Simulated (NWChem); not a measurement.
System: AlAsH5F; SMILES of its parts [AsH3].[F][AlH2]

```xyz
8

Al    -0.6630     1.5010     0.0000
H     -1.4166     1.5276     1.4133
H     -1.4170     1.5286    -1.4132
F      0.9508     2.0360     0.0000
As     0.0588    -1.0755     0.0000
H      0.9423    -1.5772     1.1362
H      0.9355    -1.5805    -1.1401
H     -0.9228    -2.2431     0.0044
```
Atoms are numbered in this order, from 1.

Computed with NWChem. All runs use the structure optimised with PBE-D3(BJ)/def2-SVP.

For level LC-BLYP (range parameter 0.33 per bohr)/def2-TZVP:

* **highest occupied level (eV)**: -10.34
* **orbital gap (eV)**: 11.53

Q: Estimate the same quantities for level BHandHLYP/def2-TZVP.

A: 
| Item | Value |
|---|---|
| highest occupied level (eV) | -9.29 |
| orbital gap (eV) | 9.51 |
